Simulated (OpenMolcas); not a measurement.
## How basis sets differ on CH4FOSi (SMILES [CH2][SiH](O)F)

CH4FOSi: 8 atoms, total charge 0, spin state doublet. As SMILES, `[CH2][SiH](O)F`. The shape is that of a PBE0-D4/def2-TZVP optimisation. This is one conformer, not always the lowest.

```
atom    x (Å)    y (Å)    z (Å)
   C  -1.1379   0.5004   0.2127
  Si   0.3683  -0.2753  -0.4832
   O   1.3552  -0.8750   0.6717
   F   1.1145   0.8551  -1.3323
   H  -1.4963   1.4745  -0.1051
   H  -1.7677  -0.0034   0.9398
   H   0.1023  -1.4103  -1.3892
   H   1.5539  -0.3233   1.4298
```

Each level gives the dipole moment (D). The values are calculated.

```csv
level,kind,program,value (D)
ROHF/ANO-R0 (sfX2C),Hartree–Fock,OpenMolcas,2.57
UHF/STO-3G,Hartree–Fock,OpenMolcas,1.47
UHF/3-21G,Hartree–Fock,OpenMolcas,2.79
"ROHF/ANO-RCC-VDZP (DKH2, RICD fitting)",Hartree–Fock,OpenMolcas,2.56
UHF/def2-SVP,Hartree–Fock,OpenMolcas,2.46
```

The values span 1.47 to 2.79 D. Magnitudes only. Sets without polarisation functions give poor dipoles.

Time and hardware: 5 timed runs behind this (inputs of 8 atoms) took 2.7 to 12 s of wall time each (median 4.5 s), on one thread of various AMD EPYC and Intel Xeon processors. Launch command of the longest: `pymolcas mol.input > mol.log`. The hosts were shared with other jobs, which can slow a run.
